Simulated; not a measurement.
The numbers below are computed, except where a source is named.
Cr2+, configuration [Ar] 3d3 4p1 (not the ground configuration). Code: a radial shooting solver on a logarithmic mesh with Libxc functionals. Model: non-relativistic Kohn-Sham, RPBE, spin-unpolarised, spherical densities, point nucleus.

Normalised radial functions P(r) = r R(r), r in bohr:

| r | 3d | 4s | 4d |
|---|---|---|---|
| 0.007367 | 0.0000 | 0.0553 | 0.0000 |
| 0.01126 | 0.0001 | 0.0766 | 0.0000 |
| 0.01707 | 0.0005 | 0.0996 | 0.0001 |
| 0.02608 | 0.0016 | 0.1182 | 0.0005 |
| 0.03953 | 0.0051 | 0.1172 | 0.0015 |
| 0.0604 | 0.0156 | 0.0742 | 0.0047 |
| 0.09156 | 0.0436 | -0.0247 | 0.0132 |
| 0.1399 | 0.1135 | -0.1563 | 0.0342 |
| 0.2121 | 0.2552 | -0.2108 | 0.0766 |
| 0.3241 | 0.4925 | -0.0574 | 0.1462 |
| 0.4913 | 0.7630 | 0.2410 | 0.2199 |
| 0.7507 | 0.9251 | 0.3290 | 0.2416 |
| 1.138 | 0.8239 | -0.0559 | 0.1407 |
| 1.739 | 0.5141 | -0.5813 | -0.1000 |
| 2.636 | 0.2116 | -0.6762 | -0.3931 |
| 4.028 | 0.0444 | -0.3290 | -0.5244 |
| 6.106 | 0.0035 | -0.0600 | -0.3372 |
| 9.33 | 0.0000 | -0.0023 | -0.0748 |
| 14.14 | 0.0000 | 0.0000 | -0.0044 |

3d: eigenvalue -29.752 eV, 0 radial nodes, <r> = 1.12 bohr, 90 % of the charge inside 1.88 bohr. 4s (empty): eigenvalue -21.036 eV, 3 radial nodes at r = 0.0840, 0.353, 1.09 bohr, <r> = 2.60 bohr, 90 % of the charge inside 3.80 bohr. 4d (empty): eigenvalue -8.646 eV, 1 radial node at r = 1.49 bohr, <r> = 4.35 bohr, 90 % of the charge inside 6.41 bohr.

Run time: the calculation behind this took 0.12 s on one thread (processor not recorded).
